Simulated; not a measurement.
Reactions of CH9NSi2, SMILES `C[SiH2]N[SiH3]`.

Computed with an electronic-structure code on PBE0-D4/def2-TZVP structures; ΔE is electronic, products minus reactants. CBS: MP2 limit from def2 TZ/QZ plus the TZ coupled-cluster correction, frozen cores. This one scheme is used for every species. Functionals use def2-TZVPP. No spin–orbit coupling; open shells (•) take unrestricted orbitals. One conformer a species, not always the lowest.

| reaction | r2SCAN-D4 (kcal/mol) | PBE0-D4 (kcal/mol) | MP2/CBS(def2) (kcal/mol) | B2PLYP (kcal/mol) | CCSD(T)/CBS(def2) (kcal/mol) |
| --- | --- | --- | --- | --- | --- |
| `C[SiH2]N[SiH3]` + `N=CF` → `F/C=N/[SiH3]` + `C[SiH2]N` | 1.5 | 2.0 | 1.8 | 1.2 | 2.5 |
| `C[SiH2]N[SiH3]` → `[CH2]` (triplet) + `[SiH3]N[SiH3]` | 110.6 | 114.9 | 118.8 | 112.8 | 115.3 |
| `C[SiH2]N[SiH3]` + H–F → `F[SiH2]N[SiH3]` + CH₄ | -38.6 | -35.6 | -37.3 | -39.8 | -37.3 |
| `C[SiH2]N[SiH3]` + `CO[SiH2]Cl` → `C[SiH2]O[SiH2]Cl` + `CN[SiH3]` | -15.4 | -15.2 | -16.3 | -15.8 | -15.8 |
| `C[SiH2]N[SiH3]` + `OB(F)F` → `FB(F)O[SiH3]` + `C[SiH2]N` | -7.1 | -6.0 | -7.0 | -8.0 | -7.1 |
| `C[SiH2]N[SiH3]` + `[OH][Al]([OH])[SH]` → `[OH][Al]([SH])[O][SiH3]` + `C[SiH2]N` | -13.1 | -12.2 | -12.6 | -13.9 | -12.9 |
| `C[SiH2]N[SiH3]` → `[NH][SiH3]`• + `C[SiH2]`• | 107.4 | 110.5 | 123.9 | 111.3 | 116.8 |
| `C[SiH2]N[SiH3]` + `C#[C][AlH][CH3]` → `[CH3][AlH][SiH2]C` + `C#CN[SiH3]` | 40.4 | 36.2 | 46.8 | 42.9 | 44.4 |
| `C[SiH2]N[SiH3]` + `O[SiH3]` → `[SiH3]N[SiH2]O[SiH3]` + CH₄ | -31.4 | -29.8 | -32.0 | -31.9 | -31.7 |
| `C[SiH2]N[SiH3]` + HCl → `[SiH3]N[SiH2]Cl` + CH₄ | -28.0 | -27.1 | -28.6 | -28.0 | -27.3 |

Largest T1 diagnostic: 0.015, for `[NH][SiH3]`•.

Wall times of runs on species here (2 to 14 atoms): PBE0-D4/def2-TZVPP single point (25 runs), 0.15 to 7.5 s each on 2 to 4 threads, plus one NVIDIA H100 GPU for one of the runs; PBE0-D4/def2-TZVP vibrational analysis (23 runs), 1.2 s to 5.6 min each on 2 to 4 threads, plus one NVIDIA H100 GPU for one of the runs. They ran on various AMD EPYC, Arm Neoverse and Intel Xeon processors (where recorded). Some hosts and some GPUs were shared, so the times are rough. The program was a development build.
